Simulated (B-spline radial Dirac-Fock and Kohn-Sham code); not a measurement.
## Relativistic shifts of the levels of Lr³³⁺

System: Lr³³⁺, [Xe] 4f14 5d2.

Both columns are ΔSCF binding energies of the configuration average from a B-spline atomic structure program: non-relativistic Hartree-Fock with a point nucleus, and Dirac-Fock with a finite nucleus and the Coulomb interaction alone, averaged over the two j levels with weights 2j+1.

```
shell  Hartree-Fock (eV)  Dirac-Fock (eV)  shift (eV)  shift (%)
   1s           128729.3         155116.8   +26387.55     +20.50
   2s            23849.1          31311.2    +7462.08     +31.29
   2p            23164.6          25774.1    +2609.45     +11.26
   3s             7044.7           9011.2    +1966.48     +27.91
   3p             6703.9           7470.1     +766.20     +11.43
   3d             6074.2           6049.9      -24.26      -0.40
   4s             2624.6           3200.0     +575.38     +21.92
   4p             2459.1           2680.5     +221.46      +9.01
   4d             2150.9           2145.9       -4.96      -0.23
   4f             1723.6           1667.0      -56.63      -3.29
   5s             1258.4           1445.4     +186.97     +14.86
   5p             1177.5           1249.0      +71.53      +6.07
   5d             1046.1           1045.8       -0.26      -0.03
```

Relativity binds 1s, 2s, 2p, 3s, 3p, 4s, 4p, 5s, 5p more strongly, among those listed most of all 2s in relative terms, and 3d, 4d, 4f, 5d more weakly, because the contracted s and p shells screen the nucleus better.

Values without a named source are computed, but for edge energies of neutral atoms, which are taken from tables.
